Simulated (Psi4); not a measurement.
Psi4 was given this input for GeI4 with one Ge–I bond stretched to three times its length. The run is held to a closed-shell (RHF) state, which describes a broken bond poorly and makes it too ionic:
```
memory 2 GB

molecule mol {
0 1
I    -2.812132    6.768925   -2.301667
Ge   -0.000000   -0.000000    0.000000
I    -1.748439   -1.829210   -0.393937
I     0.567732    0.115212    2.494522
I     2.118083   -0.542311   -1.333362
}

set {
  basis sto-3g
  reference rhf
  scf_type pk
  stability_analysis check
}

energy('scf')
print_variables()
```

Q: What total energy does HF/STO-3G in Psi4 give?

A: -29454.4875 Eh

Q: Give the nuclear repulsion energy at the level HF/STO-3G.

A: 2737.2066 Eh

Q: Estimate the dipole moment that HF/STO-3G returns for this input.

A: 6.33 D

Q: Give the number of basis functions at the level HF/STO-3G.

A: 126
